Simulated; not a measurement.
Results of a calculation; reference values are marked as such.
The rutherfordium anion Rf- inside a hard spherical wall (all orbitals vanish at R), configuration held at [Rn] 5f14 6d3 7s2 and not refilled when levels cross. Code: a radial shooting solver on a logarithmic mesh with Libxc functionals. Model: scalar-relativistic Kohn-Sham, PBE, spin-unpolarised, spherical densities, point nucleus. Eigenvalues in eV, with the zero of energy where the potential of the charges vanishes at infinity; a dash marks a level that is unbound or too diffuse for the functional's potential to be trusted. A positive occupied level is held by the wall or, in an anion where self-interaction has pushed it up, behind a barrier. The pressure on the wall is -dE/dV.

[
 {"R (bohr)": "20", "E (hartree)": "-38524.7811", "kinetic (hartree)": "48611.090", "e(6p)": "-29.176", "e(5f)": "-13.244", "e(7s)": "-2.038", "e(7p, empty)": "-", "e(6d)": "1.718", "e(7d, empty)": "-", "pressure (GPa)": "0.00620"},
 {"R (bohr)": "12", "E (hartree)": "-38524.7676", "kinetic (hartree)": "48611.067", "e(6p)": "-27.759", "e(5f)": "-11.822", "e(7s)": "-0.910", "e(7p, empty)": "2.743", "e(6d)": "2.913", "e(7d, empty)": "5.154", "pressure (GPa)": "0.0576"},
 {"R (bohr)": "10", "E (hartree)": "-38524.7566", "kinetic (hartree)": "48611.085", "e(6p)": "-27.081", "e(5f)": "-11.136", "e(7s)": "-0.444", "e(7p, empty)": "3.419", "e(6d)": "3.476", "e(7d, empty)": "7.003", "pressure (GPa)": "0.198"},
 {"R (bohr)": "7", "E (hartree)": "-38524.6799", "kinetic (hartree)": "48611.361", "e(6p)": "-24.528", "e(5f)": "-8.531", "e(7s)": "1.388", "e(7p, empty)": "6.358", "e(6d)": "5.662", "e(7d, empty)": "13.882", "pressure (GPa)": "3.03"},
 {"R (bohr)": "6", "E (hartree)": "-38524.5803", "kinetic (hartree)": "48611.735", "e(6p)": "-22.552", "e(5f)": "-6.491", "e(7s)": "3.070", "e(7p, empty)": "9.100", "e(6d)": "7.474", "e(7d, empty)": "19.422", "pressure (GPa)": "9.69"},
 {"R (bohr)": "5", "E (hartree)": "-38524.3321", "kinetic (hartree)": "48612.623", "e(6p)": "-19.366", "e(5f)": "-3.142", "e(7s)": "6.481", "e(7p, empty)": "14.688", "e(6d)": "10.714", "e(7d, empty)": "29.575", "pressure (GPa)": "36.6"},
 {"R (bohr)": "4", "E (hartree)": "-38523.6048", "kinetic (hartree)": "48615.239", "e(6p)": "-13.967", "e(5f)": "2.754", "e(7s)": "14.658", "e(7p, empty)": "27.892", "e(6d)": "17.183", "e(7d, empty)": "50.713", "pressure (GPa)": "185"},
 {"R (bohr)": "3", "E (hartree)": "-38520.6157", "kinetic (hartree)": "48626.860", "e(6p)": "-1.590", "e(5f)": "16.640", "e(7s)": "41.340", "e(7p, empty)": "67.617", "e(6d)": "34.319", "e(7d, empty)": "105.82", "pressure (GPa)": "1620"},
 {"R (bohr)": "2.5", "E (hartree)": "-38515.2164", "kinetic (hartree)": "48648.022", "e(6p)": "14.248", "e(5f)": "33.283", "e(7s)": "80.670", "e(7p, empty)": "120.63", "e(6d)": "56.818", "e(7d, empty)": "172.78", "pressure (GPa)": "6570"},
 {"R (bohr)": "2", "E (hartree)": "-38498.1631", "kinetic (hartree)": "48711.753", "e(6p)": "54.033", "e(5f)": "69.219", "e(7s)": "180.78", "e(7p, empty)": "245.23", "e(6d)": "112.14", "e(7d, empty)": "320.30", "pressure (GPa)": "35400"}
]

Run times: 10 timed runs behind this needed 0.21 to 0.7 s of wall time each (median 0.24 s), on one thread (processor not recorded).
